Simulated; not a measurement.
Cost and result for the atomization energy of `CCB1C[Te]1` (12 atoms, 12 bonds).

```xyz
12

C     0.383   -0.209   -1.612
C     0.785    0.590   -0.373
B    -0.111    0.370    0.868
C    -1.074   -0.586    1.553
Te   -0.650    1.264    2.714
H    -0.603    0.092   -1.972
H     0.341   -1.279   -1.397
H     1.092   -0.058   -2.430
H     0.870    1.657   -0.597
H     1.795    0.296   -0.049
H    -2.113   -0.655    1.242
H    -0.717   -1.481    2.054
```

Charge 0, multiplicity 1. Correlated methods include outer-core shells of Te, which these sets cover unevenly. Te: def2 effective core potential. The structure was optimised at the PBE0-D4/def2-TZVP level. It is one conformer, not always the lowest. Program: an electronic-structure code. All runs use 4 threads of an Arm Neoverse V2 on a shared host. Times are those of one run each, without the atoms' runs, and a repeat can differ threefold. Electronic energies, without spin–orbit coupling; frozen cores. CCSD(T)/CBS adds CCSD(T) − MP2 in def2-TZVPP to the MP2 limit, and its time is that of the two runs behind it. T1 = 0.014. With those shells the extrapolation isn't a true limit. B3LYP takes the VWN-RPA correlation (the form of Gaussian; ORCA's B3LYP/G). HSE06 is the plane-wave form, built on full-range PBE exchange.

CCSD(T)/CBS is a level of theory with its own doubt, some kJ/mol a heavy atom from the limit and from the frozen cores, so smaller differences don't rank the functionals.

```
                            level  functions  atomization (kcal/mol)  difference from CCSD(T)/CBS  per bond
            r2SCANh-D4/def2-TZVPP        272                  1091.7                          1.1       0.1
               ωB97X-V/def2-TZVPP        272                  1089.0                         -1.6      -0.1
                 CCSD(T)/def2-SVP        117                  1039.7                        -50.9      -4.2
B3LYP-D4/def2-TZVPP (with forces)        272                  1091.0                          0.4       0.0
 ωB97M-V/def2-TZVPP (with forces)        272                  1089.3                         -1.3      -0.1
              HSE06-D4/def2-TZVPP        272                  1102.2                         11.6       1.0
                   MP2/def2-QZVPP        520                  1097.6                          7.0       0.6
                CCSD(T)/CBS(def2)          –                  1090.6                          0.0       0.0
                B97M-V/def2-TZVPP        272                  1094.9                          4.3       0.4
               CCSD(T)/def2-TZVPP        272                  1064.0                        -26.6      -2.2
               PBE0-D4/def2-TZVPP        272                  1101.5                         10.9       0.9
               BLYP-D4/def2-TZVPP        272                  1087.1                         -3.5      -0.3
             revPBE-D4/def2-TZVPP        272                  1091.7                          1.1       0.1
```

(1) Order the runs by time, with rough figures. (Estimate.)

Answers

(1) The program gave: revPBE-D4/def2-TZVPP 2.4 s; BLYP-D4/def2-TZVPP 2.4 s; HSE06-D4/def2-TZVPP 3.4 s; PBE0-D4/def2-TZVPP 3.5 s; B3LYP-D4/def2-TZVPP (with forces) 5.5 s; r2SCANh-D4/def2-TZVPP 6 s; ωB97X-V/def2-TZVPP 9.5 s; B97M-V/def2-TZVPP 12 s; CCSD(T)/def2-SVP 12 s; ωB97M-V/def2-TZVPP (with forces) 15 s; MP2/def2-QZVPP 37 s; CCSD(T)/def2-TZVPP 6.4 min; CCSD(T)/CBS(def2) 7 min.

Leaving LDA and LC-ωPBE aside and taking each functional with its dispersion term where it has one, the values, not all of them listed here, spread over 53.7 kcal/mol, from BHLYP-D4 to PBE-D4. LDA lies +134.2 kcal/mol from PBE without D4, its usual overbinding. At CCSD(T), def2-SVP lies −50.8 kcal/mol from the extrapolated value and def2-TZVPP −26.6 kcal/mol: correlation converges slowly with the basis, and small sets miss more of it in the bonded molecule than in its fragments. From r2SCAN to r2SCAN0 (25 % exact exchange), in def2-TZVPP and without D4, the atomization energy moves by −12.8 kcal/mol: exact exchange takes away binding that semilocal exchange gives to molecules.

Spin–orbit coupling would lower the free Te atoms strongly, and the atomization energy with them, by more than many differences here.
